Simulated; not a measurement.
Gas-phase electronic energies from the program, PBE0-D4/def2-TZVP geometries. CBS: MP2 limit from def2 TZ/QZ plus the TZ coupled-cluster correction, frozen cores. Functionals use def2-TZVPP. B3LYP here is the variant with VWN-RPA as its local correlation; programs differ in this. For Ge, Se outer-core shells are correlated without core-valence functions, which leaves a few kJ/mol of doubt a bond. Scalar relativity is left out up to krypton. Each species was taken in one conformer, which may not be the lowest.

Reaction (redistribution): `C[O][GeH]([CH3])[SeH]` + `C[NH][GeH]([F])[F]` → `[CH3][GeH]([F])[SeH]` + `C[NH][GeH]([F])[O]C`

Is it downhill or uphill in electronic energy at CCSD(T)/CBS, and by how much? (An estimate is asked.)

The calculation gave: Nearly level: ΔE = -1.4 kJ/mol.

What do these levels give: PBE-D4, r2SCAN-D4, PBE0-D4, ωB97M-V, B2PLYP, PBE, PBE0, B3LYP, HF/def2-TZVPP, SCS-MP2/def2-QZVPP, MP2/CBS(def2), CCSD/CBS(def2)? (Best estimate.)

The program gave: PBE-D4 -1.3, r2SCAN-D4 -1.8, PBE0-D4 -1.3, ωB97M-V -1.9, B2PLYP -3.1, PBE -4.1, PBE0 -3.9, B3LYP -6.3, HF/def2-TZVPP -6.5, SCS-MP2/def2-QZVPP -0.8, MP2/CBS(def2) 0.3, CCSD/CBS(def2) -2.6 kJ/mol.

Largest T1 diagnostic among the species: 0.012.

The D4 term adds +4.5 kJ/mol with B3LYP and +2.6 kJ/mol with PBE0; it sums over pairs of atoms, weighted by their polarisabilities, and B3LYP, whose exchange is more repulsive, gets the larger term. In def2-TZVPP, CCSD(T) changes the Hartree–Fock value by +7.0 kJ/mol (the triples alone add +1.2 kJ/mol) and MP2 changes it by +8.7 kJ/mol.

Wall-clock times of runs on species here (9 to 14 atoms): PBE-D4/def2-TZVPP single point (4 runs), 1.4 to 12 s each on 2 to 4 threads, plus one NVIDIA H100 GPU for 2 of the runs; PBE0-D4/def2-TZVP vibrational analysis (2 runs), 87 s to 3 min each on 4 threads. They ran on various AMD EPYC, Arm Neoverse and Intel Xeon processors. The hosts and some GPUs were shared, so the times are rough. The program was a development build.
